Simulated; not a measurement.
Reactions of AlBrClF (`[F][Al]([Cl])[Br]`).

Calculated with an electronic-structure code (gas phase, PBE0-D4/def2-TZVP geometries, no zero-point term in ΔE). CCSD(T)/CBS is the MP2 limit (def2-TZVPP, def2-QZVPP) plus CCSD(T) − MP2 in def2-TZVPP, frozen cores. This one scheme is used for every species. DFT in def2-TZVPP. For Br outer-core shells are correlated without core-valence functions, which leaves a few kJ/mol of doubt a bond. Scalar relativity is left out up to krypton. One conformer a species, not always the lowest.

```json
{"reaction": "`[F][Al]([Cl])[Br]` + `O[B-]1(O)OC(C(F)(F)F)=CC(C(F)(F)F)=[O+]1` → `[OH][Al]([F])[Br]` + `O[B-]1(Cl)OC(C(F)(F)F)=CC(C(F)(F)F)=[O+]1`", "LDA (SPW92) (kJ/mol)": "40", "CCSD(T)/CBS(def2) (kJ/mol)": "39"}
{"reaction": "`[F][Al]([Cl])[Br]` + CH₃NH₂ → `C[NH][Al]([F])[Br]` + HCl", "LDA (SPW92) (kJ/mol)": "52", "CCSD(T)/CBS(def2) (kJ/mol)": "61"}
{"reaction": "`[F][Al]([Cl])[Br]` + H₂O → `[OH][Al]([F])[Br]` + HCl", "LDA (SPW92) (kJ/mol)": "17", "CCSD(T)/CBS(def2) (kJ/mol)": "23"}
{"reaction": "`[F][Al]([Cl])[Br]` + H₂S → `[F][Al]([SH])[Br]` + HCl", "LDA (SPW92) (kJ/mol)": "34", "CCSD(T)/CBS(def2) (kJ/mol)": "42"}
{"reaction": "`[F][Al]([Cl])[Br]` + HCl → `[Cl][Al]([Cl])[Br]` + H–F", "LDA (SPW92) (kJ/mol)": "19", "CCSD(T)/CBS(def2) (kJ/mol)": "19"}
{"reaction": "`[F][Al]([Cl])[Br]` + CH₃OH → `C[O][Al]([F])[Br]` + HCl", "LDA (SPW92) (kJ/mol)": "19", "CCSD(T)/CBS(def2) (kJ/mol)": "23"}
{"reaction": "`[F][Al]([Cl])[Br]` + CH₃NH₂ → `C[NH][Al]([F])[Cl]` + HBr", "LDA (SPW92) (kJ/mol)": "51", "CCSD(T)/CBS(def2) (kJ/mol)": "61"}
{"reaction": "`[F][Al]([Cl])[Br]` + H₂O → `[OH][Al]([Cl])[Br]` + H–F", "LDA (SPW92) (kJ/mol)": "36", "CCSD(T)/CBS(def2) (kJ/mol)": "42"}
{"reaction": "`[F][Al]([Cl])[Br]` + CH₃OH → `C[O][Al]([F])[Cl]` + HBr", "LDA (SPW92) (kJ/mol)": "19", "CCSD(T)/CBS(def2) (kJ/mol)": "24"}
{"reaction": "`[F][Al]([Cl])[Br]` + `[OH][Al-]1([F])[O]C(C(F)(F)F)=CC(C(F)(F)F)=[O+]1` → `FC(F)(F)C1=CC(C(F)(F)F)=[O+][Al-]([F])([Cl])[O]1` + `[OH][Al]([F])[Br]`", "LDA (SPW92) (kJ/mol)": "0", "CCSD(T)/CBS(def2) (kJ/mol)": "0"}
```

Largest T1 diagnostic: 0.015, for `O[B-]1(O)OC(C(F)(F)F)=CC(C(F)(F)F)=[O+]1`.

Wall-clock times of runs on species here (2 to 19 atoms): PBE0-D4/def2-TZVPP single point (20 runs), 0.15 to 30 s each on 2 to 11 threads, plus one NVIDIA H100 GPU for 4 of the runs; CCSD(T)/def2-TZVPP single point (20 runs), 0.25 s to 2.9 min each on 2 to 11 threads, plus one NVIDIA H100 GPU for 6 of the runs. They ran on various AMD EPYC and Arm Neoverse processors (where recorded). Some hosts and some GPUs were shared with other jobs. The program was a development build.
